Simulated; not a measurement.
Results of a calculation; reference values are marked as such.
Species: Es64+. Configuration: [Ar] 3d10 4s2 4p5. Code: a radial shooting solver on a logarithmic mesh with Libxc functionals. Model: scalar-relativistic Kohn-Sham, SCAN, spin-polarised, spherical densities, finite nucleus; open shells are filled with parallel spins first (spin-orbit coupling, left out, can overturn this in heavy ions); meta-GGA in the generalised Kohn-Sham scheme; Fermi nuclear charge, rms radius 5.85 fm (estimated from 0.836 A^(1/3) + 0.57 fm).

Normalised radial functions P(r) = r R(r), r in bohr:

```
   r/bohr * 3p down, o 4s up, + 4p up (the largest magnitude, 2.99, reaches the edge; | marks zero, & curves that meet)
  0.00186                             +*   o
 0.002365                             |&    o
 0.002982                             |&    o
 0.003791                             |+*   o
 0.004781                             | +*  o
 0.006078                             | + * o
 0.007665                             |  + &
 0.009744                             |  o+  *
  0.01229                             |o    +   *
  0.01562                           o |      +    *
   0.0197                        o    |        +     *
  0.02504                     o       |        +      *
  0.03158                    o        |        +      *
  0.04015                     o       |     +      *
  0.05063                          o  | +   *
  0.06437                        +*   |   o
  0.08118             *    +          |          o
   0.1032    *           +            |            o
   0.1301  *                 +        |      o
   0.1654       *                o    |  +
   0.2086            o  *             |              +
   0.2652        o              *     |                    +
   0.3345             o             * |                +
   0.4252                      o      *        +
   0.5363                           o *  +
   0.6817                             &+
   0.8597                             &
```

3p down: eigenvalue -9287.8 eV, 1 radial node at r = 0.0586 bohr, <r> = 0.135 bohr, 90 % of the charge inside 0.202 bohr. 4s up: eigenvalue -5163.3 eV, 3 radial nodes at r = 0.0134, 0.0567, 0.151 bohr, <r> = 0.260 bohr, 90 % of the charge inside 0.367 bohr. 4p up: eigenvalue -4632.1 eV, 2 radial nodes at r = 0.0544, 0.158 bohr, <r> = 0.274 bohr, 90 % of the charge inside 0.390 bohr.

Time and hardware: the calculation behind this took 0.23 s (wall time) on one thread (processor not recorded).
